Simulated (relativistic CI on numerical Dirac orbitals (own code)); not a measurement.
**Electric-dipole lines of Fr XXXVIII**

Computed by Dirac-Coulomb-Breit CI, separate exchange-only KLI orbitals for each configuration, model QED (radiative potential, 1s self-energy scaled to tabulated hydrogen-like ionisation energies), unscaled Slater integrals (own radial code, finite nucleus).

CI space (outside the closed core [Ar] 3d10): 4s2 4p6 4d10 4f4, 4s2 4p6 4d9 4f5, 4s2 4p6 4d10 4f3 5s, 4s2 4p5 4d10 4f5, 4s2 4p6 4d10 4f3 5p, 4s2 4p6 4d10 4f2 5s2, 4s2 4p6 4d10 4f2 5s 5p, 4s2 4p6 4d10 4f3 5d, 4s 4p6 4d10 4f5, 4s2 4p6 4d9 4f4 5s, 4s2 4p6 4d10 4f2 5p2, 4s2 4p6 4d10 4f2 5s 5d, 4s2 4p6 4d9 4f3 5s2, 4s2 4p6 4d10 4f3 5f, 4s2 4p6 4d10 4f2 5p 5d, 4s2 4p6 4d10 4f3 5g, 4s2 4p6 4d10 4f3 6s, 4s2 4p6 4d10 4f2 5d2, 4s2 4p6 4d10 4f3 6d, 4p6 4d10 4f4 5s2. Levels of other configurations are missing.

```tsv
λ vac (Å)	Lower	Upper	A (s⁻¹)	log gf	S velocity/length
40.608	4s2 4p6 4d10 4f4 5I_4 [1]	4s2 4p6 4d9 4f5 3H°_4 [385]	3.40e+10	-1.12	0.65
40.649	4s2 4p6 4d10 4f4 5I_4 [1]	4s2 4p6 4d9 4f5 3H°_4 [381]	7.78e+10	-0.76	0.67
40.670	4s2 4p6 4d10 4f4 5I_4 [1]	4s2 4p6 4d9 4f5 5G°_4 [377]	6.67e+10	-0.83	0.66
40.711	4s2 4p6 4d10 4f4 5I_4 [1]	4s2 4p6 4d9 4f5 3G°_4 [370]	4.82e+10	-0.97	0.67
40.855	4s2 4p6 4d10 4f4 5I_4 [1]	4s2 4p6 4d9 4f5 5G°_4 [347]	1.80e+10	-1.39	0.69
40.885	4s2 4p6 4d10 4f4 5I_4 [1]	4s2 4p6 4d9 4f5 5H°_4 [343]	2.87e+10	-1.19	0.68
41.013	4s2 4p6 4d10 4f4 5I_4 [1]	4s2 4p6 4d9 4f5 3F°_4 [325]	1.84e+10	-1.38	0.67
41.316	4s2 4p6 4d10 4f4 3F_2 [2]	4s2 4p6 4d9 4f5 5F°_1 [399]	2.10e+11	-0.79	0.66
41.533	4s2 4p6 4d10 4f4 5I_5 [3]	4s2 4p6 4d9 4f5 3H°_6 [387]	3.47e+10	-0.93	0.69
41.645	4s2 4p6 4d10 4f4 5I_4 [1]	4s2 4p6 4d9 4f5 3G°_3 [251]	6.29e+10	-0.94	0.64
41.734	4s2 4p6 4d10 4f4 5I_4 [1]	4s2 4p6 4d9 4f5 5H°_3 [243]	9.69e+10	-0.75	0.64
41.796	4s2 4p6 4d10 4f4 5I_5 [3]	4s2 4p6 4d9 4f5 5G°_4 [347]	7.50e+10	-0.75	0.65
41.827	4s2 4p6 4d10 4f4 5I_5 [3]	4s2 4p6 4d9 4f5 5H°_4 [343]	5.14e+10	-0.92	0.66
41.899	4s2 4p6 4d10 4f4 3F_2 [2]	4s2 4p6 4d9 4f5 3F°_2 [317]	1.29e+11	-0.77	0.69
41.915	4s2 4p6 4d10 4f4 5I_4 [1]	4s2 4p6 4d9 4f5 5F°_3 [226]	1.96e+10	-1.44	0.63
41.995	4s2 4p6 4d10 4f4 3F_2 [2]	4s2 4p6 4d9 4f5 5G°_2 [305]	6.78e+10	-1.05	0.68
42.016	4s2 4p6 4d10 4f4 5I_4 [5]	4s2 4p6 4d9 4f5 3G°_3 [397]	2.96e+10	-1.26	0.67
42.055	4s2 4p6 4d10 4f4 5I_6 [4]	4s2 4p6 4d9 4f5 3H°_6 [387]	2.33e+10	-1.09	0.64
42.143	4s2 4p6 4d10 4f4 5I_5 [3]	4s2 4p6 4d9 4f5 3H°_6 [307]	1.60e+10	-1.26	0.68
42.168	4s2 4p6 4d10 4f4 5I_5 [3]	4s2 4p6 4d9 4f5 5G°_6 [303]	9.41e+09	-1.49	0.68
42.374	4s2 4p6 4d10 4f4 5G_2 [10]	4s2 4p6 4d9 4f5 3G°_3 [397]	2.78e+10	-1.28	0.68
42.407	4s2 4p6 4d10 4f4 5I_6 [4]	4s2 4p6 4d9 4f5 3K°_7 [338]	9.24e+09	-1.43	0.68
42.537	4s2 4p6 4d10 4f4 5S_2 [12]	4s2 4p6 4d9 4f5 3G°_3 [397]	3.13e+10	-1.23	0.65
42.560	4s2 4p6 4d10 4f4 3F_2 [2]	4s2 4p6 4d9 4f5 5H°_3 [243]	2.38e+10	-1.34	0.68
42.833	4s2 4p6 4d10 4f4 3K_7 [7]	4s2 4p6 4d9 4f5 3K°_8 [315]	1.20e+10	-1.25	0.68
42.933	4s2 4p6 4d10 4f4 3K_7 [7]	4s2 4p6 4d9 4f5 5I°_8 [304]	1.16e+10	-1.26	0.66
42.956	4s2 4p6 4d10 4f4 3K_8 [9]	4s2 4p6 4d9 4f5 3M°_9 [318]	2.79e+10	-0.83	0.68
43.197	4s2 4p6 4d10 4f4 3K_8 [9]	4s2 4p6 4d9 4f5 3M°_9 [289]	1.50e+10	-1.10	0.66
43.346	4s2 4p6 4d10 4f4 5I_7 [17]	4s2 4p6 4d9 4f5 5I°_8 [380]	1.69e+10	-1.09	0.68
43.430	4s2 4p6 4d10 4f4 5I_6 [4]	4s2 4p6 4d9 4f5 5K°_7 [229]	1.19e+10	-1.30	0.65
```

Terms are leading LS components. Brackets give the number of a level in order of energy, since labels repeat. The list gives strong lines, with weight on those to low levels, among the lowest 400 of 9891 levels, so that lines to higher ones, which can be the strongest, are missing. Levels whose partners in the same complex of configurations lie outside the list can be far off, and so can their lines. Rates are taken at the computed energies, electric ones in the length gauge. A velocity-to-length ratio far from 1 marks an uncertain rate.

At this charge energies of transitions that change n are usually good to better than 1 %, and those within a shell (Δn = 0) to a few per cent. Terms inside the open d or f shell come out 10 to 20 % too wide with unscaled integrals.

LS names give the leading component of a level, which can be under half, so a name can repeat, a term be missing and a line seem to break the LS rules.

The calculation behind this took 14 s of wall time on one thread (processor not recorded).
